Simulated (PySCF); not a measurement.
Static response to an electric field

Cu(SMe2)(SeMe), C3H9CuSSe (singlet state).
Structure used (PBE0-D3(BJ)/def2-SVP), in Å, numbered top down from 1:
```xyz
15
C3H9CuSSe angstrom
Cu    -0.0383    0.1161   -0.7064
S     -0.0870    0.0383    1.5145
C      1.6321   -0.2869    1.9685
C     -0.8434   -1.5635    1.8749
H      2.0367   -1.1355    1.4006
H      1.7031   -0.4765    3.0491
H      2.2025    0.6179    1.7202
H     -0.3496   -2.3686    1.3141
H     -0.8003   -1.7612    2.9555
H     -1.8932   -1.4960    1.5610
Se     0.0913    0.0836   -2.9517
C     -0.7959    1.7954   -3.3417
H     -1.8317    1.8030   -2.9769
H     -0.8110    1.9172   -4.4340
H     -0.2480    2.6406   -2.9036
```

Level: wB97X-D/def2-SVPD (PySCF), static field, nuclei fixed, core orbitals frozen in the response. The polarisability tensor in these axes (au):

```
x   104.33   0.44   5.55
y     0.44 104.98 -14.16
z     5.55 -14.16 141.93
```

Give the principal values, the mean and the anisotropy Δα = √{½[(α1 − α2)² + (α2 − α3)² + (α1 − α3)²]}.

Principal values 99.14, 104.76 and 147.34 au; mean 117.08 au = 17.35 Å³ = 19.30 × 10⁻⁴⁰ C²·m²/J; Δα = 45.65 au (39 % of the mean).

What is the dipole moment, and where does it point?

(0.19, -1.06, 7.54) D, 7.62 D in size, pointing from the negative to the positive side. Measured along this direction, the outermost atoms are H14 at the negative end and H9 and H6 at the positive end.

Sum over states: ᾱ = Σ f/ω², ω in Eh. What share falls to these 15 lowest TDDFT singlets (eV, f)? 3.95, 0.0000; 4.15, 0.0395; 4.40, 0.0690; 5.02, 0.0159; 5.06, 0.0322; 5.27, 0.1738; 5.55, 0.0001; 5.63, 0.0192; 5.66, 0.0108; 5.87, 0.0044; 5.87, 0.0026; 5.88, 0.0005; 5.89, 0.0078; 5.95, 0.0009; 5.99, 0.0086.

They add up to 11.59 au, 9.9 % of the 117.08 au; the largest single term is 4.63 au, from the state at 5.27 eV. Terms in order: 0.00, 1.69, 2.64, 0.47, 0.93, 4.63, 0.00, 0.45, 0.25, 0.09, 0.06, 0.01, 0.17, 0.02, 0.18 au. Higher excitations give the rest. The strengths listed sum to 0.385.

What are the principal values of the traceless quadrupole moment, Θ = ½Σq(3rr − r²1), about the centre of nuclear charge?

-13.09, -0.90, 13.99 D·Å. The values depend on the origin, since the dipole doesn't vanish. The electronic extent ⟨r²⟩ about the same centre is 2103 bohr², a root-mean-square distance of 2.36 Å for the 106 electrons.

Give the principal axes and the span of the nuclei along them.

Largest value along (0.12, -0.31, 0.94), where the nuclei span 8.12 Å; middle along (0.90, 0.44, 0.03), 4.61 Å; least along (-0.43, 0.84, 0.33), 2.76 Å. The response follows the extents in order.

Molar refractivity from α?

Lorentz–Lorenz: R = (4π/3)N_A α = 2.5225 cm³/(mol·Å³) × 17.35 Å³ = 43.8 cm³/mol, in the limit of long wavelengths.

In a dilute gas of rigid molecules at 500 K, how does the orientational term μ²/3kT compare with the electronic polarisability?

In Gaussian units μ²/3kT = 280.42 Å³ against 17.35 Å³, a ratio of 16.16; the Debye molar polarisation (4π/3)N_A(α + μ²/3kT) is 751.1 cm³/mol, leaving out the vibrational part.

Isolated species at its PBE0-D3(BJ)/def2-SVP geometry, gas phase. The calculation is non-relativistic, for selenium too.

These values come from a run that also computed excited states. Time: 2.2 min of wall time (with the writing of density and orbital grids); peak memory 1.2 GiB. Hardware: one thread of an Arm Neoverse V1, shared host with 32 logical CPUs at a one-minute load of 24.

wB97X-D is run here without its empirical dispersion term; that term would change no orbital, density or response property at a fixed geometry.
